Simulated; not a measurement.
Input:
A basis named .json is the Basis Set Exchange file of that set.

Input:
```yaml
crystal:
  periodic: [false, false, false]
  atoms:
    - {symbol: Ga, position_ang: [-0.30294375, -0.14672427, -0.24381653]}
    - {symbol: O, position_ang: [1.04322386, 0.40060262, 0.81135595]}
    - {symbol: H, position_ang: [1.04546530, 1.34363154, 1.06746482]}
basis:
  gaussian:
    orbitals: cc-pVQZ
    fitting: {mean_field: def2-universal-jkfit, correlation: cc-pVQZ-RIFIT.json}
total_charge: 1
magnetization: {spin_polarized: true, initial_magnetization: 1}
correlation: {method: mp2, electrons: outside_noble_gas}
```

What final total energy does it print?

-1998.79510 Eh (RI-MP2/cc-pVQZ). The basis has 153 functions.
